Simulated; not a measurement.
Values are calculated unless marked as measured or tabulated.
How relativity changes the ionisation of the radon ion Rn40+ ([Kr] 4d10) to Rn41+ ([Kr] 4d9). Spin-unpolarised spherical Kohn-Sham, PBE, point nucleus unless stated (finite: rms radius 5.6915 fm), a radial shooting solver on a logarithmic mesh with Libxc functionals. A level marked "c x" has the speed of light scaled by that factor and shares open shells by 2j + 1; other Dirac levels either fill j = l - 1/2 first or share by 2j + 1.

level                               E(Rn40+) (hartree)  E(Rn41+) (hartree)  IE (eV)   HOMO  <r> HOMO (bohr)
non-rel.                                   -20917.9154         -20842.7500   2045.4     4d           0.3556
scalar-rel.                                -22603.6462         -22528.2958   2050.4     4d           0.3526
scalar-rel., finite nucleus                -22594.4379         -22519.0860   2050.4     4d           0.3526
Dirac, 2j+1 shares                         -22668.1567         -22592.8357   2049.6  4d5/2           0.3556
Dirac, low j first                         -22668.1567         -22593.4131   2033.9  4d5/2           0.3556
Dirac, 2j+1 shares, finite nucleus         -22658.8067         -22583.4841   2049.6  4d5/2           0.3556
Dirac, c x 0.85                            -23626.8297         -23551.5066   2049.6  4d5/2           0.3559
Dirac, c x 1.5                             -21601.2094         -21525.9548   2047.8  4d5/2           0.3555
Dirac, c x 100                             -20918.0565         -20842.8910   2045.4  4d5/2           0.3556

NIST Atomic Spectra Database: 2033 eV (theoretical). The relativistic part of the total energy of Rn40+ is -1741 hartree (Dirac, 2j+1 shares, finite nucleus), 8.3 % of the non-relativistic value. Spin polarisation and multiplet splitting of open shells are left out at every level.

Beside tabulated values, note that relativity, absent from the non-relativistic runs, is large for the heavy elements, and spin-unpolarised runs miss the spin-polarisation part of the exchange energy of open shells, and scalar-relativistic runs lack spin-orbit coupling.

Time and hardware: 18 timed runs behind this took 0.08 to 0.12 s of wall time each (median 0.12 s), on one thread (processor not recorded).
